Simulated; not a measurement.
Consider the atomization: `C[O][Sn]([NH2])([F])[F]` → C• + 2 F• + 5 H• + N• + O• + Sn•.

Program: an electronic-structure code. Geometries: PBE0-D4/def2-TZVP. ΔE: electronic, gas phase. CCSD(T)/CBS is the MP2 limit (def2-TZVPP, def2-QZVPP) plus CCSD(T) − MP2 in def2-TZVPP, frozen cores. This one scheme is used for every species, atoms too. Functionals use def2-TZVPP. HSE06 is defined as in plane-wave codes. No spin–orbit coupling; open shells (•) take unrestricted orbitals. Spin–orbit coupling would lower the free atoms: a little for C, F, O; strongly for Sn. def2 core potentials past Kr. For Sn outer-core shells are correlated without core-valence functions, so the limit isn't a true one: a few kJ/mol of doubt a bond, and 10 to 20 or more in all where bonds break to atoms. Each species was taken in one conformer, which may not be the lowest.

`C[O][Sn]([NH2])([F])[F]`:

Cartesian coordinates in Å:
```
C -0.900 1.898 0.302
O 0.099 1.092 -0.301
Sn 0.081 -0.823 -0.104
N 1.734 -1.665 -0.808
F -1.400 -1.583 -1.027
F -0.323 -1.159 1.734
H -1.875 1.757 -0.175
H -0.597 2.939 0.168
H -1.000 1.700 1.374
H 2.549 -1.490 -0.234
H 1.632 -2.665 -0.929
```

(1) What is ΔE at CCSD(T)/CBS? (Best estimate.)

(2) What do these levels give: LDA (SPW92), PBE-D4, HSE06, MP2/def2-QZVPP, SCS-MP2/def2-QZVPP, HF/CBS(def2)? (Best estimate.)

Largest T1 diagnostic among the species: 0.014.

Answers

(1) The program gave: +40.70 eV.

(2) The calculation gave: LDA (SPW92) 47.07, PBE-D4 41.31, HSE06 39.77, MP2/def2-QZVPP 41.10, SCS-MP2/def2-QZVPP 40.83, HF/CBS(def2) 27.15 eV.

From BLYP to BHLYP (50 % exact exchange), in def2-TZVPP and without D4, ΔE moves by −2.04 eV: exact exchange takes away binding that semilocal exchange gives to molecules. Leaving LDA and LC-ωPBE aside and taking each functional with its dispersion term where it has one, the values, not all of them listed here, spread over 3.01 eV, from BHLYP-D4 to PBE-D4. LDA lies +5.99 eV from PBE without D4, its usual overbinding.

For atomizations the MP2-based limit and the directly extrapolated one differ by several kJ/mol either way, and by 10 to 25 for some Ge, Se and Sn compounds, so smaller differences from it don't rank the levels.

Wall-clock times of runs on species here (11 atoms): PBE-D4/def2-TZVPP single point, 4.2 s on 2 threads; LC-wPBE/def2-TZVPP single point, 4.6 s on 2 threads; PBE0-D4/def2-TZVPP single point, 5.5 s on 2 threads; MP2/def2-QZVPP single point, 8 s on one NVIDIA H100 GPU, with 2 threads; PBE0-D4/def2-TZVP relaxation, 48 s on one NVIDIA H100 GPU, with 2 threads; PBE0-D4/def2-TZVP vibrational analysis, 98 s on one NVIDIA H100 GPU, with 2 threads. The processor wasn't recorded. Some GPUs were shared, so the times are rough. The program was a development build.
